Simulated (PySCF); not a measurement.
All values below come from PBE-D3(BJ)/def2-TZVP // PBE0-D4/def2-SVP (PySCF). Gas-phase values, no solvent. One relaxed conformer stands for a flexible species; it need not be the lowest. Excitations are Tamm–Dancoff values on a coarser integration grid. The basis has no diffuse functions, so Rydberg states are missing or too high.

Reference species: [In(F)3(O(CH3)2)] (neutral, multiplicity 1).

| Item | Value |
|---|---|
| T1 excitation (TDA) | 4.68 eV |
| S1–T1 gap (TDA) | 0.11 eV |

Changed species: [In(F)3(H2O)] (adduct with H2O; the reference has adduct with O(CH3)2).

Q: Give the shifts of the T1 excitation (TDA) and S1–T1 gap (TDA).

A: the T1 excitation (TDA) goes up by 0.21 eV, to 4.89 eV; the S1–T1 gap (TDA) rises by 0.33 eV, to 0.44 eV.
